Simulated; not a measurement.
The gradient vanishes at this geometry of NbF5 (point group D3h).

```xyz
6

Nb     0.0000     0.0000     0.0000
F      1.5123    -0.9213    -0.5445
F     -0.3521     0.2173     1.8059
F     -1.1602     0.7040    -1.2612
F     -0.9805    -1.6110     0.0026
F      0.9805     1.6109    -0.0027
```
Charge 0, spin multiplicity 1.

Question: Is this stationary point a minimum or a saddle point for PBE/def2-TZVP with def2 ECPs, restricted as run? Give the evidence from the Hessian.

Answer: Minimum. Modes (cm⁻¹): 96, 96, 212, 212, 245, 269, 269, 608, 680, 695, 715, 715.
